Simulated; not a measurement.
Program: an electronic-structure code. Geometries: PBE0-D4/def2-TZVP. ΔE: electronic, gas phase. CCSD(T)/CBS adds triple-zeta CCSD(T) − MP2 to the extrapolated MP2 energy (def2 sets, frozen cores). DFT in def2-TZVPP. B3LYP here is the variant with VWN-RPA as its local correlation; programs differ in this. Each species was taken in one conformer, which may not be the lowest.

`CC/C=[CH]/[AlH2]` + `NCS` → `NC[S][AlH2]` + `C=CCC`  (ligand exchange at the Al–C bond)

| level | ΔE (kJ/mol) | difference from CCSD(T)/CBS |
| --- | --- | --- |
| PBE-D4 | -106.0 | -0.4 |
| B3LYP-D4 | -103.8 | 1.8 |
| ωB97X-V | -102.2 | 3.4 |
| B2PLYP | -103.4 | 2.2 |
| PBE | -105.3 | 0.3 |
| B3LYP | -102.6 | 3.0 |
| HF/def2-TZVPP | -101.8 | 3.8 |
| MP2/def2-TZVPP | -104.4 | 1.2 |
| SCS-MP2/def2-TZVPP | -102.2 | 3.4 |
| CCSD/def2-TZVPP | -101.9 | 3.7 |
| HF/def2-QZVPP | -101.1 | 4.5 |
| MP2/def2-QZVPP | -105.9 | -0.3 |
| SCS-MP2/def2-QZVPP | -103.8 | 1.8 |
| HF/CBS(def2) | -101.0 | 4.6 |
| MP2/CBS(def2) | -107.4 | -1.8 |
| CCSD/CBS(def2) | -104.8 | 0.8 |
| CCSD(T)/CBS | -105.6 | 0 |

Largest T1 diagnostic among the species: 0.011.

CCSD(T)/CBS has its own doubt, a few kJ/mol and more with outer-core shells, so smaller differences from it don't rank the levels.

Wall-clock times of runs on species here (8 to 14 atoms): PBE-D4/def2-TZVPP single point (4 runs), 1.6 to 4 s each; CCSD(T)/def2-TZVPP single point (4 runs), 24 s to 3.8 min each. They ran on 2 to 4 threads of various Arm Neoverse and Intel Xeon processors (where recorded). Some hosts were shared, so the times are rough. The program was a development build.
